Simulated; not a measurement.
All-electron atom: Db V in [Rn] 5f14 6d0.5 7s0.5 (fractional occupations, a model configuration). Calculated with a radial shooting solver on a logarithmic mesh with Libxc functionals: scalar-relativistic Kohn-Sham, BLYP, spin-unpolarised, spherical densities, finite nucleus; Fermi nuclear charge, rms radius 5.96 fm (estimated from 0.836 A^(1/3) + 0.57 fm).

Normalised radial functions P(r) = r R(r), r in bohr:

| r | 7s |
|---|---|
| 0.001028 | 0.0476 |
| 0.001404 | 0.0551 |
| 0.001903 | 0.0621 |
| 0.0026 | 0.0679 |
| 0.003523 | 0.0705 |
| 0.004814 | 0.0676 |
| 0.006524 | 0.0562 |
| 0.008912 | 0.0326 |
| 0.01208 | -0.0030 |
| 0.01637 | -0.0473 |
| 0.02236 | -0.0884 |
| 0.03031 | -0.1007 |
| 0.04141 | -0.0584 |
| 0.05612 | 0.0369 |
| 0.07666 | 0.1305 |
| 0.1039 | 0.1130 |
| 0.1419 | -0.0526 |
| 0.1924 | -0.1914 |
| 0.2628 | -0.0680 |
| 0.3562 | 0.2116 |
| 0.4866 | 0.2077 |
| 0.6595 | -0.1743 |
| 0.9009 | -0.4135 |
| 1.221 | -0.1115 |
| 1.668 | 0.4724 |
| 2.261 | 0.7672 |
| 3.088 | 0.5852 |
| 4.186 | 0.2375 |
| 5.718 | 0.0432 |
| 7.75 | 0.0032 |

7s: eigenvalue -38.549 eV, 6 radial nodes at r = 0.0118, 0.0505, 0.131, 0.283, 0.583, 1.30 bohr, <r> = 2.51 bohr, 90 % of the charge inside 3.52 bohr.

The run behind this took 0.16 s (wall time) on one thread (processor not recorded).
